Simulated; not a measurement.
Consider the substitution at a C–B bond: `CBCl` + `ClB[SeH]` → `C[Se]BCl` + `BCl`.

Program: an electronic-structure code. Geometries: PBE0-D4/def2-TZVP. ΔE: electronic, gas phase. CCSD(T)/CBS adds triple-zeta CCSD(T) − MP2 to the extrapolated MP2 energy (def2 sets, frozen cores). This one scheme is used for every species. Functionals use def2-TZVPP. For Se outer-core shells are correlated without core-valence functions, which leaves a few kJ/mol of doubt a bond. Scalar relativity is left out up to krypton. One conformer a species, not always the lowest.

(1) Is it downhill or uphill in electronic energy at CCSD(T)/CBS, and by how much? (Estimate.)

(2) What do these levels give: B97M-V, PBE0-D4, r2SCAN0-D4, ωB97X-V, PBE0, r2SCANh, r2SCAN0, LC-ωPBE, CCSD(T)/def2-SVP, MP2/def2-TZVPP, CCSD(T)/def2-TZVPP, HF/def2-QZVPP? (Best estimate.)

Largest T1 diagnostic among the species: 0.012.

## Answers

(1) The program gave: Uphill: ΔE = +55.5 kJ/mol.

(2) The calculation gave: B97M-V 66.9, PBE0-D4 60.2, r2SCAN0-D4 62.5, ωB97X-V 58.0, PBE0 61.3, r2SCANh 62.7, r2SCAN0 63.0, LC-ωPBE 63.4, CCSD(T)/def2-SVP 66.1, MP2/def2-TZVPP 52.3, CCSD(T)/def2-TZVPP 53.9, HF/def2-QZVPP 58.1 kJ/mol.

In def2-TZVPP, CCSD(T) changes the Hartree–Fock value by −4.3 kJ/mol (the triples alone add −1.7 kJ/mol) and MP2 changes it by −5.9 kJ/mol. From BLYP to BHLYP (50 % exact exchange), in def2-TZVPP and without D4, ΔE moves by +3.4 kJ/mol. Leaving LDA and LC-ωPBE aside and taking each functional with its dispersion term where it has one, the values, not all of them listed here, spread over 12.5 kJ/mol, from BLYP-D4 to B97M-V. LDA lies +9.1 kJ/mol from PBE without D4.

Wall-clock times of runs on species here (4 to 8 atoms): BLYP-D4/def2-TZVPP single point (4 runs), 0.5 to 2.6 s each on 2 to 4 threads; r2SCAN0-D4/def2-TZVPP single point (4 runs), 1 to 7 s each on 2 to 4 threads; CCSD(T)/def2-QZVPP single point, 6.5 s on 2 threads; PBE0-D4/def2-TZVP vibrational analysis (4 runs), 3.1 to 91 s each on 2 to 4 threads. The processor was Arm Neoverse V1 (where recorded). Some hosts were shared, and the program was a development build.
